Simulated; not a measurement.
`NC1=C[SiH]1Cl` and `NC1=C[SiH2]1` differ in one atom or group.

PBE0-D4/def2-TZVP geometries, multiplicity 1. Each molecule was computed in one conformer, which needn't be the lowest.

```tsv
property	`NC1=C[SiH]1Cl`
LUMO energy (PBE0/def2-TZVPP) / eV	0.38
LUMO energy (PBE/def2-TZVPP) / eV	-0.51
HOMO–LUMO gap (PBE/def2-TZVPP) / eV	5.16
HOMO–LUMO gap (PBE0/def2-TZVPP) / eV	7.17
HOMO energy (PBE/def2-TZVPP) / eV	-5.67
HOMO energy (ωB97M-V/def2-TZVPP) / eV	-8.92
```

Task: What does the change do to each property? (Estimate.)

Result: the program gave:
| property | `NC1=C[SiH2]1` | shift |
| --- | --- | --- |
| LUMO energy (PBE0/def2-TZVPP) / eV | 0.25 | -0.13 |
| LUMO energy (PBE/def2-TZVPP) / eV | -0.56 | -0.05 |
| HOMO–LUMO gap (PBE/def2-TZVPP) / eV | 4.75 | -0.41 |
| HOMO–LUMO gap (PBE0/def2-TZVPP) / eV | 6.67 | -0.50 |
| HOMO energy (PBE/def2-TZVPP) / eV | -5.31 | 0.36 |
| HOMO energy (ωB97M-V/def2-TZVPP) / eV | -8.55 | 0.37 |

With PBE0 the HOMO rises by 0.37 eV and the LUMO falls by 0.13 eV, so the gap narrows by about 0.50 eV. PBE moves the HOMO by 0.36 eV and ωB97M-V by 0.37 eV.

Positive LUMOs are unbound, so they and the gaps depend on the basis.

Wall times of runs on species here (9 atoms): PBE0-D4/def2-TZVPP single point (2 runs), 2.7 to 3 s each on 2 to 4 threads; PBE0-D4/def2-TZVP vibrational analysis, 2 min on 2 threads. They ran on Arm Neoverse V1 or Intel Xeon Platinum 8488C. The hosts were shared, and the program was a development build.
